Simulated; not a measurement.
Reactions of CH9NO2Si2 (`CO[SiH2]N[SiH2]O`).

Program: an electronic-structure code. Geometries: PBE0-D4/def2-TZVP. ΔE: electronic, gas phase. CBS: MP2 limit from def2 TZ/QZ plus the TZ coupled-cluster correction, frozen cores. This one scheme is used for every species, atoms too. Open shells (•) are unrestricted, without spin–orbit coupling. Spin–orbit coupling would lower the free atoms: a little for C, O, Si. Each species was taken in one conformer, which may not be the lowest.

Problem. Order these by ΔE at CCSD(T)/CBS, lowest first. (Best estimate.)
A. `CO[SiH2]N[SiH2]O` + NH₃ → `N[SiH2]N[SiH2]O` + CH₃OH
B. `CO[SiH2]N[SiH2]O` + H–F → `CO[SiH2]N[SiH2]F` + H₂O
C. `CO[SiH2]N[SiH2]O` + HCl → `CO[SiH2]N[SiH2]Cl` + H₂O
D. `CO[SiH2]N[SiH2]O` + H₂ → `O[SiH2]N[SiH3]` + CH₃OH
E. `CO[SiH2]N[SiH2]O` → C• + 9 H• + N• + 2 O• + 2 Si•
F. `CO[SiH2]N[SiH2]O` + SiH₄ → `O[SiH2]N[SiH2][SiH3]` + CH₃OH
G. `CO[SiH2]N[SiH2]O` → `O[SiH2]N[SiH3]` + `C=O`

Solution. B (-46.0 kJ/mol), C (-8.6 kJ/mol), A (+46.5 kJ/mol), D (+90.6 kJ/mol), F (+111.5 kJ/mol), G (+215.6 kJ/mol), E (+5496.8 kJ/mol).

Largest T1 diagnostic: 0.015, for `C=O`.

Wall-clock times of runs on species here: PBE0-D4/def2-TZVP relaxation (14 runs), 0.15 s to 2 min each. They ran on 2 to 4 threads of various AMD EPYC and Arm Neoverse processors (where recorded), plus one NVIDIA H100 GPU for 4 of the runs. Some shared hosts and GPUs; development build.
